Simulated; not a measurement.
Values are calculated unless marked as measured or tabulated.
All-electron atom: B2+ in [He] 2s1. Level of theory: scalar-relativistic Kohn-Sham, r2SCAN, spin-unpolarised, spherical densities, finite nucleus; meta-GGA in the generalised Kohn-Sham scheme; Fermi nuclear charge, rms radius 2.406 fm; without spin polarisation the odd electron is poorly described (a radial shooting solver on a logarithmic mesh with Libxc functionals).

Normalised radial functions P(r) = r R(r), r in bohr:

```
   r/bohr * 1s, o 2s, + 2p (the largest magnitude, 1.57, reaches the edge; | marks zero, & curves that meet)
  0.01363                             +o   *
  0.01665                             +o    *
  0.02034                             + o    *
  0.02484                             + o     *
  0.03059                             + o      *
  0.03736                             +  o       *
  0.04563                             +  o         *
  0.05574                             +   o          *
  0.06808                             +   o            *
  0.08382                             +    o              *
   0.1024                             |+   o                *
    0.125                             |+    o                 *
   0.1527                             |+    o                   *
   0.1865                             | +   o                    *
   0.2297                             |  +  o                    *
   0.2805                             |   +o                    *
   0.3426                             |  o +                  *
   0.4185                             |o    +             *
   0.5152                           o |      +        *
   0.6293                        o    |        +  *
   0.7686                     o       |       *  +
   0.9388                  o          |    *      +
    1.147                o            | *          +
    1.412               o             |*           +
    1.724                o            *           +
    2.106                  o          *         +
    2.572                      o      *      +
    3.142                         o   *    +
    3.869                           o * +
    4.725                            o*+
    5.771                             &
```

1s: eigenvalue -214.35 eV, 0 radial nodes, <r> = 0.327 bohr, 90 % of the charge inside 0.586 bohr. 2s: eigenvalue -31.382 eV, 1 radial node at r = 0.454 bohr, <r> = 1.66 bohr, 90 % of the charge inside 2.55 bohr. 2p (empty): eigenvalue -24.610 eV, 0 radial nodes, <r> = 1.62 bohr, 90 % of the charge inside 2.61 bohr.

Timing: the run behind this took 0.1 s of wall time on one thread (processor not recorded).
